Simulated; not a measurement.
Values are calculated unless marked as measured or tabulated.
Species: Pu LIII. Configuration: [Kr] 4d6 (the NIST ground configuration). Code: a radial shooting solver on a logarithmic mesh with Libxc functionals. Model: scalar-relativistic Kohn-Sham, LB94 model potential, spin-polarised, spherical densities, finite nucleus; open shells are filled with parallel spins first (spin-orbit coupling, left out, can overturn this in heavy ions); Fermi nuclear charge, rms radius 5.8948 fm.

Normalised radial functions P(r) = r R(r), r in bohr:

r         4s down  4p down
0.001983   0.5014   0.0399
0.002236   0.5298   0.0481
0.002521   0.5572   0.0581
0.00282    0.5813   0.0691
0.003179   0.6045   0.0832
0.003585   0.6240   0.1000
0.004042   0.6386   0.1199
0.004557   0.6466   0.1436
0.005138   0.6466   0.1714
0.005793   0.6365   0.2041
0.006531   0.6143   0.2422
0.007364   0.5780   0.2861
0.008237   0.5295   0.3328
0.009287   0.4602   0.3892
0.01047    0.3713   0.4522
0.01181    0.2621   0.5212
0.01331    0.1327   0.5953
0.01501   -0.0154   0.6725
0.01692   -0.1788   0.7501
0.01908   -0.3518   0.8240
0.02151   -0.5260   0.8887
0.02406   -0.6798   0.9346
0.02713   -0.8220   0.9605
0.03059   -0.9248   0.9528
0.03449   -0.9708   0.9017
0.03889   -0.9432   0.7978
0.04384   -0.8284   0.6341
0.04943   -0.6195   0.4078
0.05574   -0.3201   0.1231
0.06284    0.0519  -0.2064
0.07029    0.4349  -0.5329
0.07925    0.8367  -0.8691
0.08936    1.1696  -1.1471
0.1007     1.3676  -1.3170
0.1136     1.3727  -1.3317
0.1281     1.1491  -1.1577
0.1444     0.6975  -0.7863
0.1628     0.0641  -0.2432
0.1836    -0.6607   0.4080
0.2053    -1.3135   1.0302
0.2315    -1.8715   1.6102
0.261     -2.1911   2.0072
0.2943    -2.2323   2.1611
0.3318    -2.0197   2.0653
0.3741    -1.6326   1.7677
0.4218    -1.1777   1.3558
0.4756    -0.7537   0.9273
0.5363    -0.4240   0.5611
0.5998    -0.2183   0.3112
0.6763    -0.0923   0.1436
0.7625    -0.0329   0.0563
0.8597    -0.0097   0.0184
0.9694    -0.0023   0.0049

4s down: eigenvalue -3864.7 eV, 3 radial nodes at r = 0.0148, 0.0619, 0.165 bohr, <r> = 0.288 bohr, 90 % of the charge inside 0.408 bohr. 4p down: eigenvalue -3459.9 eV, 2 radial nodes at r = 0.0584, 0.171 bohr, <r> = 0.303 bohr, 90 % of the charge inside 0.434 bohr.

Cost: the calculation behind this took 0.37 s on one thread (processor not recorded).
